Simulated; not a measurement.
Program: an electronic-structure code. Geometries: PBE0-D4/def2-TZVP. ΔE: electronic, gas phase. CCSD(T)/CBS is the MP2 limit (def2-TZVPP, def2-QZVPP) plus CCSD(T) − MP2 in def2-TZVPP, frozen cores. This one scheme is used for every species. Functionals use def2-TZVPP. B3LYP here is the variant with VWN-RPA as its local correlation; programs differ in this. HSE06 is defined as in plane-wave codes. Each species was taken in one conformer, which may not be the lowest.

Reaction (formal exchange of groups at a C–F bond): `CCCF` + `C#CCCCC` → `CCCC#CCCCC` + H–F

| level | ΔE (kJ/mol) | difference from CCSD(T)/CBS |
| --- | --- | --- |
| LDA (SPW92) | -61.3 | 0.9 |
| BLYP-D4 | -48.5 | 13.7 |
| PBE0-D4 | -61.2 | 1.0 |
| B3LYP-D4 | -51.1 | 11.1 |
| r2SCANh-D4 | -54.2 | 8.0 |
| r2SCAN0-D4 | -56.9 | 5.3 |
| HSE06-D4 | -61.1 | 1.1 |
| PBE-QIDH | -62.8 | -0.6 |
| RPA@PBE/def2-TZVPP | -51.7 | 10.5 |
| HF/def2-SVP | -28.2 | 34.0 |
| MP2/def2-SVP | -62.0 | 0.2 |
| CCSD/def2-SVP | -47.7 | 14.5 |
| CCSD(T)/def2-SVP | -50.2 | 12.0 |
| SCS-MP2/def2-TZVPP | -61.0 | 1.2 |
| CCSD(T)/def2-TZVPP | -59.0 | 3.2 |
| MP2/def2-QZVPP | -74.8 | -12.6 |
| CCSD(T)/CBS | -62.2 | 0 |

Largest T1 diagnostic among the species: 0.010.

From PBE to PBE0 (25 % exact exchange), in def2-TZVPP and without D4, ΔE moves by −3.9 kJ/mol. Leaving LDA and LC-ωPBE aside and taking each functional with its dispersion term where it has one, the values, not all of them listed here, spread over 15.5 kJ/mol, from PBE-QIDH to CAM-B3LYP-D4. LDA lies −11.6 kJ/mol from PBE without D4. The D4 term adds −11.9 kJ/mol with B3LYP and −7.5 kJ/mol with PBE0; it sums over pairs of atoms, weighted by their polarisabilities, and B3LYP, whose exchange is more repulsive, gets the larger term.

CCSD(T)/CBS has its own doubt, a few kJ/mol and more with outer-core shells, so smaller differences from it don't rank the levels.

Wall-clock times of runs on species here (2 to 16 atoms): CCSD(T)/def2-QZVPP single point, 0.75 s on 2 threads; PBE0-D4/def2-TZVP vibrational analysis (3 runs), 1.2 s to 1.8 min each on 2 to 4 threads, plus one NVIDIA H100 GPU for one of the runs. They ran on AMD EPYC 7R13 or Intel Xeon Platinum 8175M (where recorded). Some hosts and some GPUs were shared, so the times are rough. The program was a development build.
